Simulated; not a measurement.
Values are calculated unless marked as measured or tabulated.
Species: Rh4.5+. Configuration: [Kr] 4d(up 2.5, down 2) (fractional occupations, a model configuration). Level of theory: scalar-relativistic Kohn-Sham, SCAN, spin-polarised, spherical densities, finite nucleus; meta-GGA in the generalised Kohn-Sham scheme; Fermi nuclear charge, rms radius 4.4945 fm (a radial shooting solver on a logarithmic mesh with Libxc functionals).

Unscreened Slater integrals over Kohn-Sham orbitals (hartree). They are taken over the spin-up orbitals.

| integral | value |
|---|---|
| F0(4d,4d) | 0.70725 |
| F2(4d,4d) | 0.36142 |
| F4(4d,4d) | 0.23945 |
| F0(4d,4p) | 0.77175 |
| F2(4d,4p) | 0.39078 |
| G1(4d,4p) | 0.49361 |
| G3(4d,4p) | 0.30469 |
| F0(4d,4s) | 0.79506 |
| G2(4d,4s) | 0.36791 |
| F0(4p,4p) | 0.85908 |
| F2(4p,4p) | 0.45442 |
| F0(4p,4s) | 0.89224 |
| G1(4p,4s) | 0.60913 |
| F0(4s,4s) | 0.93029 |

Derived for the open shells (J is the average intra-shell exchange parameter used in DFT+U). 4d: Racah B = F2/49 - 5 F4/441 = 0.004661 hartree, C = 35 F4/441 = 0.01900 hartree, C/B = 4.08, F4/F2 = 0.663, J = (F2 + F4)/14 = 0.04292 hartree.

Cost: the calculation behind this needed 0.24 s (wall time) on one thread (processor not recorded).
